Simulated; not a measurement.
Consider the substitution at a C–C bond: `CCC(C)C(C)=O` + `[O]=[Mo](=[O])([OH])[F]` → `C[O][Mo](=[O])(=[O])[F]` + `CC(=O)C(C)C`.

Computed with an electronic-structure code on PBE0-D4/def2-TZVP structures; ΔE is electronic, products minus reactants. CCSD(T)/CBS is the MP2 limit (def2-TZVPP, def2-QZVPP) plus CCSD(T) − MP2 in def2-TZVPP, frozen cores. Functionals use def2-TZVPP. B3LYP here is the variant with VWN-RPA as its local correlation; programs differ in this. def2 core potentials past Kr. For Mo outer-core shells are correlated without core-valence functions, which leaves a few kJ/mol of doubt a bond. One conformer a species, not always the lowest.

(1) Is it downhill or uphill in electronic energy at CCSD(T)/CBS, and by how much? (An estimate is asked.)

(2) What do these levels give: PBE0-D4, B3LYP-D4, B2PLYP, PBE, PBE0, B3LYP, MP2/def2-TZVPP, SCS-MP2/def2-TZVPP, CCSD/def2-TZVPP, SCS-MP2/def2-QZVPP, HF/CBS(def2), MP2/CBS(def2)? (An estimate is asked.)

Largest T1 diagnostic among the species: 0.025, so the coupled-cluster value is less sure than usual.

## Answers

(1) The calculation gave: Uphill: ΔE = +47.0 kJ/mol.

(2) The program gave: PBE0-D4 45.5, B3LYP-D4 37.8, B2PLYP 39.6, PBE 40.4, PBE0 44.0, B3LYP 35.4, MP2/def2-TZVPP 48.8, SCS-MP2/def2-TZVPP 44.3, CCSD/def2-TZVPP 46.0, SCS-MP2/def2-QZVPP 45.2, HF/CBS(def2) 35.3, MP2/CBS(def2) 50.5 kJ/mol.

In def2-TZVPP, CCSD(T) changes the Hartree–Fock value by +9.5 kJ/mol (the triples alone add −0.6 kJ/mol) and MP2 changes it by +12.9 kJ/mol. From PBE to PBE0 (25 % exact exchange), in def2-TZVPP and without D4, ΔE moves by +3.6 kJ/mol.

Wall times of runs on species here (6 to 19 atoms): PBE0-D4/def2-TZVPP single point (4 runs), 3.3 to 7.5 s each on 2 to 4 threads, plus one NVIDIA H100 GPU for 2 of the runs; PBE0-D4/def2-TZVP vibrational analysis (2 runs), 98 s to 2.7 min each on 4 threads. They ran on various AMD EPYC and Arm Neoverse processors. The hosts and some GPUs were shared with other jobs. The program was a development build.
